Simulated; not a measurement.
All-electron atom: the niobium ion Nb+ in [Ar] 3d10 4s2 4p5.5 4d4 5s0.5 (fractional occupations, a model configuration). All-electron calculation, scalar-relativistic Kohn-Sham, AM05, spin-polarised, spherical densities, finite nucleus; open shells are filled with parallel spins first (spin-orbit coupling, left out, can overturn this in heavy ions); Fermi nuclear charge, rms radius 4.324 fm. Program: a radial shooting solver on a logarithmic mesh with Libxc functionals.

Local quantities along the radius. ELF = 1/(1 + alpha^2) is the electron localisation function; alpha = (tau - tau_W)/tau_unif compares the Pauli kinetic energy density with that of the uniform gas (summed over spins). tau is taken from the large components.

```
   r/bohr * ELF (the largest magnitude, 1, reaches the edge; | marks zero)
 0.001409 |                                                      *
 0.001641 |                                                      *
 0.001895 |                                                      *
 0.002206 |                                                      *
 0.002548 |                                                      *
 0.002942 |                                                      *
 0.003425 |                                                      *
 0.003956 |                                                      *
 0.004605 |                                                      *
 0.005318 |                                                      *
 0.006192 |                                                      *
  0.00715 |                                                      *
 0.008258 |                                                      *
 0.009614 |                                                      *
   0.0111 |                                                      *
  0.01293 |                                                      *
  0.01493 |                                                      *
  0.01724 |                                                     *
  0.02007 |                                                     *
  0.02318 |                                                   *
  0.02698 |                                                 *
  0.03116 |                                           *
  0.03599 |                                   *
   0.0419 |                         *
  0.04838 |                  *
  0.05633 |                *
  0.06505 |                   *
  0.07573 |                          *
  0.08746 |                                  *
    0.101 |                                        *
   0.1176 |                                          *
   0.1358 |                                        *
   0.1581 |                                *
   0.1826 |                     *
   0.2109 |               *
   0.2455 |                 *
   0.2835 |                          *
     0.33 |                                    *
   0.3811 |                                         *
   0.4437 |                                         *
   0.5124 |                                     *
   0.5918 |                         *
    0.689 |            *
   0.7957 |          *
   0.9263 |                     *
     1.07 |                                   *
    1.235 |                                         *
    1.438 |                                       *
    1.661 |                                  *
    1.934 |                          *
    2.233 |                    *
    2.579 |                *
    3.002 |             *
    3.467 |           *
    4.037 |        *
    4.662 |     *
    5.427 |  *
    6.268 |*
    7.239 *
    8.427 *
```

On this mesh the ELF has minima near r = 0.056, 0.21, 0.80 bohr, which separate the shells, and maxima near 0.12 (0.77), 0.44 (0.77), 1.2 (0.76).

Time and hardware: the calculation behind this needed 0.28 s (wall time) on one thread (processor not recorded).
